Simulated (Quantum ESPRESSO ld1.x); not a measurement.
Input (ld1.x (Quantum ESPRESSO 7.5)):

```
 &input
    zed=41.0,
    iswitch=1,
    rel=2,
    dft='REVPBE',
    config='[Kr] 4d2',
    cau_fact=13703.6,
    rel_dist='average',
    verbosity='high',
    lsmall=.true.,
    prefix='ld1',
    max_out_wfc=37,
    file_charge='ld1.rho',
 /
```

Command: `OMP_NUM_THREADS=1 ld1.x < ld1.in > ld1.out`

Output (excerpt):

```
     Program LD1 v.7.5 starts

     --------------------------- All-electron run ----------------------------

     dirac relativistic calculation

     atomic number is 41.00
     dft =REVPBE   lsd =0 sic =0 latt =0  beta=0.20 tr2=1.0E-14
     Exchange-correlation= REVPBE
                           (   1   4   4   4   0   0   0)
     mesh =2041 r(mesh) = 100.12585 a.u. xmin = -8.00 dx = 0.00800
     1 Ry =  13.60569312 eV, c = ************

     n l j   nl                  e(Ry)          e(Ha)          e(eV)
     Spin orbit split results
     1 0 0.5 1S 1( 2.00)   -1351.775855202    -675.887927601 -18391.8474570
     2 0 0.5 2S 1( 2.00)    -188.028897278     -94.014448639  -2558.2634746
     2 1 0.5 2P 1( 2.00)    -172.929874439     -86.464937220  -2352.8308034
     2 1 1.5 2P 1( 4.00)    -172.929207397     -86.464603699  -2352.8217278
     3 0 0.5 3S 1( 2.00)     -33.185520815     -16.592760408   -451.5120123
     3 1 0.5 3P 1( 2.00)     -27.448680342     -13.724340171   -373.4583214
     3 1 1.5 3P 1( 4.00)     -27.448572987     -13.724286493   -373.4568607
     4 0 0.5 4S 1( 2.00)      -6.318625549      -3.159312774    -85.9692802
     4 1 0.5 4P 1( 2.00)      -4.711658846      -2.355829423    -64.1053844
     4 1 1.5 4P 1( 4.00)      -4.711643663      -2.355821832    -64.1051778
     3 2 1.5 3D 1( 4.00)     -16.975006115      -8.487503058   -230.9567240
     3 2 2.5 3D 1( 6.00)     -16.974984740      -8.487492370   -230.9564331
     4 2 1.5 4D 1( 0.80)      -2.273572751      -1.136786376    -30.9335331
     4 2 2.5 4D 1( 1.20)      -2.273570995      -1.136785497    -30.9335092
     Averaged results
     1 0     1S 1( 2.00)   -1351.775855202    -675.887927601 -18391.8474570
     2 0     2S 1( 2.00)    -188.028897278     -94.014448639  -2558.2634746
     2 1     2P 1( 6.00)    -172.929429744     -86.464714872  -2352.8247530
     3 0     3S 1( 2.00)     -33.185520815     -16.592760408   -451.5120123
     3 1     3P 1( 6.00)     -27.448608772     -13.724304386   -373.4573476
     4 0     4S 1( 2.00)      -6.318625549      -3.159312774    -85.9692802
     4 1     4P 1( 6.00)      -4.711648724      -2.355824362    -64.1052466
     3 2     3D 1(10.00)     -16.974993290      -8.487496645   -230.9565495
     4 2     4D 1( 2.00)      -2.273571697      -1.136785849    -30.9335188

     final scf error:  6.6E-15 reached in  24 iterations

     Etot =   -7507.118318 Ry,   -3753.559159 Ha, -102139.548072 eV

     Ekin =    7503.620450 Ry,    3751.810225 Ha,  102091.957152 eV
     Encl =  -17792.516393 Ry,   -8896.258196 Ha, -242079.517927 eV
     Eh   =    3013.601233 Ry,    1506.800616 Ha,   41002.133567 eV
     Exc  =    -231.823608 Ry,    -115.911804 Ha,   -3154.120864 eV
```

Run on one thread of a shared host, so times are rough (Intel(R) Xeon(R) Processor @ 2.60GHz): 0.68 s of CPU time, 0.71 s wall, 24 iterations on 2041 mesh points.
